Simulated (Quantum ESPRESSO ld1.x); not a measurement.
The run below uses ld1.x (Quantum ESPRESSO 7.5).

```
 &input
    atom='Am',
    iswitch=1,
    rel=1,
    lsd=1,
    dft='SLA-VWN',
    config='[Kr] 4d10 4f3',
    verbosity='high',
    prefix='ld1',
    max_out_wfc=37,
    file_charge='ld1.rho',
 /
```

Command: `OMP_NUM_THREADS=1 ld1.x < ld1.in > ld1.out`

Output:

```
     Program LD1 v.7.5 starts

     --------------------------- All-electron run ----------------------------

     scalar relativistic calculation

     atomic number is 95.00
     dft =SLA-VWN   lsd =1 sic =0 latt =0  beta=0.20 tr2=1.0E-14
     Exchange-correlation= SLA-VWN
                           (   1   2   0   0   0   0   0)
     mesh =2145 r(mesh) =  99.29777 a.u. xmin = -8.00 dx = 0.00800
     1 Ry =  13.60569312 eV, c = 137.03599908

     n l     nl                  e(Ry)          e(Ha)          e(eV)
     1 0     1S 1( 1.00)   -9380.929193301   -4690.464596651-127634.0438126
     2 0     2S 1( 1.00)   -1898.573251386    -949.286625693 -25831.4050299
     2 1     2P 1( 3.00)   -1585.018272660    -792.509136330 -21565.2722121
     3 0     3S 1( 1.00)    -595.215169139    -297.607584569  -8098.3149335
     3 1     3P 1( 3.00)    -508.590793762    -254.295396881  -6919.7302651
     4 0     4S 1( 1.00)    -252.116316695    -126.058158347  -3430.2172362
     4 1     4P 1( 3.00)    -221.767263026    -110.883631513  -3017.2973255
     3 2     3D 1( 5.00)    -438.270284349    -219.135142175  -5962.9709938
     4 2     4D 1( 5.00)    -194.226272206     -97.113136103  -2642.5830561
     4 3     4F 1( 3.00)    -168.379006232     -84.189503116  -2290.9130872
     1 0     1S 2( 1.00)   -9380.930105578   -4690.465052789-127634.0562248
     2 0     2S 2( 1.00)   -1898.548602916    -949.274301458 -25831.0696704
     2 1     2P 2( 3.00)   -1584.995576466    -792.497788233 -21564.9634147
     3 0     3S 2( 1.00)    -594.810884643    -297.405442321  -8092.8143627
     3 1     3P 2( 3.00)    -508.162176840    -254.081088420  -6913.8986348
     4 0     4S 2( 1.00)    -251.574430212    -125.787215106  -3422.8444951
     4 1     4P 2( 3.00)    -221.268236178    -110.634118089  -3010.5077193
     3 2     3D 2( 5.00)    -437.929935969    -218.964967984  -5958.3403182
     4 2     4D 2( 5.00)    -193.729555964     -96.864777982  -2635.8248873
     4 3     4F 2( 0.00)    -167.786145674     -83.893072837  -2282.8468083

     final scf error:  3.9E-15 reached in  39 iterations

     Etot =  -58042.653698 Ry,  -29021.326849 Ha, -789710.534255 eV
     Total magnetization:    3.00 Bohr mag.

     Ekin =   69847.746142 Ry,   34923.873071 Ha,  950326.999337 eV
     Encl = -140428.967525 Ry,  -70214.483763 Ha,-1910633.437730 eV
     Eh   =   13337.814715 Ry,    6668.907357 Ha,  181470.213940 eV
     Exc  =    -799.247029 Ry,    -399.623514 Ha,  -10874.309802 eV

     normalization and overlap integrals

     s(1S/1S) =  1.000000  <r> =   0.0130  <r2> =    0.0002  r(max) =   0.0076
     s(1S/2S) = -0.058809
     s(1S/3S) = -0.025757
     s(1S/4S) = -0.013894
     s(2S/2S) =  1.000000  <r> =   0.0545  <r2> =    0.0035  r(max) =   0.0459
     s(2S/3S) = -0.017078
     s(2S/4S) = -0.008736
     s(2P/2P) =  1.000000  <r> =   0.0513  <r2> =    0.0032  r(max) =   0.0397
     s(2P/3P) = -0.012742
     s(2P/4P) = -0.006328
     s(3S/3S) =  1.000000  <r> =   0.1402  <r2> =    0.0225  r(max) =   0.1298
     s(3S/4S) = -0.006537
     s(3P/3P) =  1.000000  <r> =   0.1449  <r2> =    0.0244  r(max) =   0.1340
     s(3P/4P) = -0.005429
     s(4S/4S) =  1.000000  <r> =   0.2896  <r2> =    0.0945  r(max) =   0.2820
     s(4P/4P) =  1.000000  <r> =   0.3078  <r2> =    0.1073  r(max) =   0.2982
     s(3D/3D) =  1.000000  <r> =   0.1318  <r2> =    0.0203  r(max) =   0.1088
     s(3D/4D) = -0.004073
     s(4D/4D) =  1.000000  <r> =   0.3093  <r2> =    0.1095  r(max) =   0.2959
     s(4F/4F) =  1.000000  <r> =   0.2869  <r2> =    0.0934  r(max) =   0.2461
     s(1S/1S) =  1.000000  <r> =   0.0130  <r2> =    0.0002  r(max) =   0.0076
     s(1S/2S) = -0.058810
     s(1S/3S) = -0.025770
     s(1S/4S) = -0.013877
     s(2S/2S) =  1.000000  <r> =   0.0545  <r2> =    0.0035  r(max) =   0.0459
     s(2S/3S) = -0.017086
     s(2S/4S) = -0.008725
     s(2P/2P) =  1.000000  <r> =   0.0513  <r2> =    0.0032  r(max) =   0.0397
     s(2P/3P) = -0.012750
     s(2P/4P) = -0.006318
     s(3S/3S) =  1.000000  <r> =   0.1401  <r2> =    0.0225  r(max) =   0.1298
     s(3S/4S) = -0.006534
     s(3P/3P) =  1.000000  <r> =   0.1448  <r2> =    0.0243  r(max) =   0.1340
     s(3P/4P) = -0.005425
     s(4S/4S) =  1.000000  <r> =   0.2898  <r2> =    0.0946  r(max) =   0.2820
     s(4P/4P) =  1.000000  <r> =   0.3080  <r2> =    0.1074  r(max) =   0.3006
     s(3D/3D) =  1.000000  <r> =   0.1317  <r2> =    0.0202  r(max) =   0.1088
     s(3D/4D) = -0.004068
     s(4D/4D) =  1.000000  <r> =   0.3097  <r2> =    0.1097  r(max) =   0.2959
     s(4F/4F) =  1.000000  <r> =   0.2873  <r2> =    0.0937  r(max) =   0.2461

     ------------------------ End of All-electron run ------------------------
```

Run on one thread of a shared host, so times are rough (Intel(R) Xeon(R) Processor @ 2.60GHz): 0.96 s of CPU time, 0.98 s wall, 39 iterations on 2145 mesh points.
